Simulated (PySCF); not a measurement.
Hs⁷⁴⁺ (hassium, charge +74) across methods

[Ar] 3d10 4s2 4p4, high-spin 3P determinant. Computed with PySCF 2.14 in an uncontracted even-tempered set (17 s from 14 bohr⁻², ratio 2.5; 14 p from 18 bohr⁻², ratio 2.5; 7 d from 31 bohr⁻², ratio 2.5; 4 f from 85 bohr⁻², ratio 2.7; 4 g from 130 bohr⁻², ratio 2.7), with the spin-free X2C one-electron Hamiltonian (Gaussian nucleus). The B2PLYP total includes its PT2 part (frozen core); its orbital energies are those of the SCF part.

| method | E (hartree) | mean ε 4s β (eV) | mean ε 4p α (eV) | mean ε 4p β (eV) | Σ⟨r²⟩ (bohr²) | ⟨S²⟩ |
| --- | --- | --- | --- | --- | --- | --- |
| PBE | -37397.19 | -6797.4 | -6050.9 | -6035.5 | 0.6765 | 2.000 |
| r2SCAN | -37394.83 | -6797.7 | -6055.5 | -6038.0 | 0.6769 | 2.000 |
| PBE0 | -37395.18 | -6809.4 | -6063.1 | -6046.6 | 0.6766 | 2.000 |
| B2PLYP | -37393.83 | -6822.5 | -6076.3 | -6058.6 | 0.6767 | 2.000 |
| UHF | -37387.27525 | -6843.4 | -6097.8 | -6078.1 | 0.6770 | 2.000 |
| LDA | -37371.39 | -6796.4 | -6050.5 | -6035.3 | 0.6768 | 2.000 |

**Question.** Estimate the same row for PBEsol.

**Answer.** E (hartree) = -37386.12; mean ε 4s β (eV) = -6796.2; mean ε 4p α (eV) = -6050.5; mean ε 4p β (eV) = -6034.9; Σ⟨r²⟩ (bohr²) = 0.6767; ⟨S²⟩ = 2.000.

Spin-orbit coupling is strong in this species (close to jj coupling), so the high-spin LS determinant is a model state, not a physical level.
